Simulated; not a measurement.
All-electron atom: Ac+ in [Xe] 4f14 5d10 6s1.5 6p6 7s2 7p0.5 (fractional occupations, a model configuration).

Calculated with a radial shooting solver on a logarithmic mesh with Libxc functionals: scalar-relativistic Kohn-Sham, LDA (Slater exchange, Perdew-Wang correlation), spin-polarised, spherical densities, finite nucleus; open shells are filled with parallel spins first (spin-orbit coupling, left out, can overturn this in heavy ions); Fermi nuclear charge, rms radius 5.6697 fm.

Energy parts (eV):
part                       energy
total                  -698719.62
kinetic                 809954.72
electron-nucleus      -1758148.47
Hartree                 261210.64
exchange-correlation    -11736.51

Orbitals (lengths in bohr, moments of r in powers of bohr):
| orbital | occ. | eigenvalue (eV) | <r> |
|---|---|---|---|
| 1s up | 1 | -106920.5 | 0.01434 |
| 1s down | 1 | -106920.5 | 0.01434 |
| 2s up | 1 | -19751.36 | 0.06025 |
| 2s down | 1 | -19751.34 | 0.06025 |
| 2p up | 3 | -16605.89 | 0.05564 |
| 2p down | 3 | -16605.86 | 0.05564 |
| 3s up | 1 | -4933.629 | 0.1554 |
| 3s down | 1 | -4933.607 | 0.1554 |
| 3p up | 3 | -4052.286 | 0.1588 |
| 3p down | 3 | -4052.264 | 0.1588 |
| 3d up | 5 | -3244.390 | 0.1443 |
| 3d down | 5 | -3244.369 | 0.1443 |
| 4s up | 1 | -1233.180 | 0.3380 |
| 4s down | 1 | -1233.148 | 0.3380 |
| 4p up | 3 | -944.6807 | 0.3628 |
| 4p down | 3 | -944.6448 | 0.3628 |
| 4d up | 5 | -640.0749 | 0.3775 |
| 4d down | 5 | -640.0357 | 0.3775 |
| 4f up | 7 | -312.1227 | 0.3787 |
| 4f down | 7 | -312.0824 | 0.3787 |
| 5s up | 1 | -273.4829 | 0.7138 |
| 5s down | 1 | -273.4024 | 0.7137 |
| 5p up | 3 | -186.0370 | 0.8043 |
| 5p down | 3 | -185.9337 | 0.8040 |
| 5d up | 5 | -91.0331 | 0.9597 |
| 5d down | 5 | -90.8586 | 0.9588 |
| 6s up | 1 | -50.9608 | 1.580 |
| 6s down | 0.5 | -50.5790 | 1.582 |
| 6p up | 3 | -29.8119 | 1.923 |
| 6p down | 3 | -29.4891 | 1.927 |
| 7s up | 1 | -10.5410 | 3.781 |
| 7s down | 1 | -10.3239 | 3.774 |
| 7p up | 0.5 | -6.4294 | 4.842 |
| 7p down | 0 | -6.1894 | 4.867 |

The highest occupied level is 7p up at -6.429 eV. The density falls to 0.001 e/bohr^3 at r = 5.33 bohr. Summed over all electrons, <r^2> = 95.62 bohr^2, which gives a Langevin (diamagnetic) susceptibility term of -75.7 x 10^-6 cm^3/mol. The electron density at the nucleus is 5.286e+06 e/bohr^3 (large components only).

Timing: the calculation behind this took 0.31 s of wall time on one thread (processor not recorded).
